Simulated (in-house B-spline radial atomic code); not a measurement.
Successive ionisation energies of americium; each step leads to the configuration of the next row (after the last: [Kr] 4d10 4f8). NIST's values go from ground level to ground level; the uncertainty of those that are theory runs from under 0.1 % in few-electron ions to several per cent in heavy many-electron ones. Computed with a radial B-spline atomic code at the basis-set limit: non-relativistic Hartree-Fock, average of the configuration, point nuclei.

This level leaves out relativity, spin-orbit splitting included, which matters for heavy ions.

```csv
ion,configuration,ionisation energy (eV),tabulated value (eV),computed minus tabulated (eV),highest orbital,largest mean radius (bohr)
Am23+,[Xe] 4f14 5d4,610.5,616,-5.5,5d,0.73358
Am24+,[Xe] 4f14 5d3,641.6,646,-4.4,5d,0.72725
Am25+,[Xe] 4f14 5d2,673.1,680,-6.9,5d,0.72106
Am26+,[Xe] 4f14 5d1,705.0,711,-6.0,5d,0.71503
Am27+,[Xe] 4f14,843.2,870,-26.8,5p,0.68002
Am28+,[Kr] 4d10 4f14 5s2 5p5,876.6,900,-23.4,5p,0.67527
Am29+,[Kr] 4d10 4f14 5s2 5p4,910.3,940,-29.7,5p,0.671
Am30+,[Kr] 4d10 4f14 5s2 5p3,944.3,980,-35.7,5p,0.66681
Am31+,[Kr] 4d10 4f14 5s2 5p2,978.6,1090,-111.4,5p,0.6627
Am32+,[Kr] 4d10 4f14 5s2 5p1,1013.3,1130,-116.7,5p,0.65866
Am33+,[Kr] 4d10 4f14 5s2,1102.4,1240,-137.6,5s,0.64456
Am34+,[Kr] 4d10 4f14 5s1,1139.8,1280,-140.2,5s,0.64057
Am35+,[Kr] 4d10 4f14,1539.2,1410,129.2,4f,0.34442
Am36+,[Kr] 4d10 4f13,?,?,?,?,?
Am37+,[Kr] 4d10 4f12,?,?,?,?,?
Am38+,[Kr] 4d10 4f11,?,?,?,?,?
Am39+,[Kr] 4d10 4f10,1819.3,1730,89.3,4f,0.33857
Am40+,[Kr] 4d10 4f9,1891.9,1820,71.9,4f,0.3371
```

(1) Fill in the row of Am36+.

(2) Fill in the row of Am37+.

(3) Fill in the row of Am38+.

## Answers

(1) ionisation energy (eV): 1607.7; tabulated value (eV): 1490; computed minus tabulated (eV): 117.7; highest orbital: 4f; largest mean radius (bohr): 0.34297.

(2) ionisation energy (eV): 1677.2; tabulated value (eV): 1570; computed minus tabulated (eV): 107.2; highest orbital: 4f; largest mean radius (bohr): 0.34151.

(3) ionisation energy (eV): 1747.7; tabulated value (eV): 1650; computed minus tabulated (eV): 97.7; highest orbital: 4f; largest mean radius (bohr): 0.34004.

Timing: 19 timed runs behind this took 0.05 to 0.25 s of wall time each (median 0.1 s), on one thread (processor not recorded).
